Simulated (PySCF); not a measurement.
Ga(OH)3(NH3) (GaH6NO3), SMILES N.[Ga]([OH])([OH])[OH] (of its parts, which are bonded in the computed structure), neutral, multiplicity 1. Atoms are numbered in the order given.

```xyz
11

Ga     0.0000     0.0000     0.1914
O      1.3245     1.2053     0.4537
H      2.0186     0.8567     1.0262
O      0.3815    -1.7497     0.4537
H     -0.2673    -2.1766     1.0262
O     -1.7061     0.5444     0.4537
H     -1.7513     1.3198     1.0262
N      0.0000     0.0000    -1.8862
H     -0.9148     0.2941    -2.2325
H      0.2027    -0.9393    -2.2325
H      0.7121     0.6452    -2.2325
```
Charge 0, spin multiplicity 1.

Geometry optimised at r2SCAN-D4/def2-SVP. One conformer was computed; it need not be the lowest.

Computed with PySCF with PBE0/pcSseg-1.

GIAO shieldings, no solvent; atoms alike by connectivity are averaged. δ = σ(ref) − σ: ¹⁷O against H2O (σ = 334.2 ppm); ¹H against TMS (σ = 31.56 ppm); ¹⁵N against NH3 (σ = 267.4 ppm), references at their B3LYP-D3(BJ)/def2-TZVP geometries, non-relativistic.

| atoms | nucleus | count | δ (ppm) |
|---|---|---|---|
| O2, O4, O6 | ¹⁷O | 3 | [?] |
| H9, H10, H11 | ¹H | 3 | 2.33 |
| H3, H5, H7 | ¹H | 3 | 0.49 |
| N8 | ¹⁵N | 1 | [?] |

Q: What belongs in the gaps? (Estimate from the structure and the level; the computed values follow.)

A: 
- N8, δ (ppm): 38.9
- O2, O4, O6, δ (ppm): 15.1
